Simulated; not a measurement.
Kinetic energies: the exact non-interacting value of the Kohn-Sham orbitals and orbital-free approximations, in hartree. Species: K+ [Ar]; P3+ [Ne] 3s2; Cn [Rn] 5f14 6d10 7s2. Calculated with a radial shooting solver on a logarithmic mesh with Libxc functionals: non-relativistic Kohn-Sham, LDA (Slater exchange, Perdew-Wang correlation), spin-polarised, spherical densities, point nucleus. Every spin shell is full or empty, so the densities are truly spherical. Functionals are evaluated on that one density, not self-consistently.

| functional | K+ | P3+ | Cn |
|---|---|---|---|
| exact | 597.020 | 337.081 | 40921.3 |
| Thomas-Fermi | 555.24 | 311.98 | 39230 |
| TF + vW | 898.00 | 522.31 | 52153 |
| TF + vW/9 | 593.33 | 335.35 | 40666 |
| LC94 | 597.67 | 337.63 | 40937 |
| APBEK | 598.38 | 338.07 | 40942 |
| revAPBEK | 600.29 | 339.34 | 40989 |
| Perdew 92 | 593.40 | 335.39 | 40669 |
| Thakkar | 596.02 | 337.01 | 40567 |
| LKT | 766.67 | 443.86 | 46658 |
| PG1 | 733.48 | 423.80 | 45378 |
| DePristo-Kress | 597.29 | 337.23 | 40839 |

Cost: 3 timed runs behind this took 0.09 to 0.28 s of wall time each, on one thread (processor not recorded).
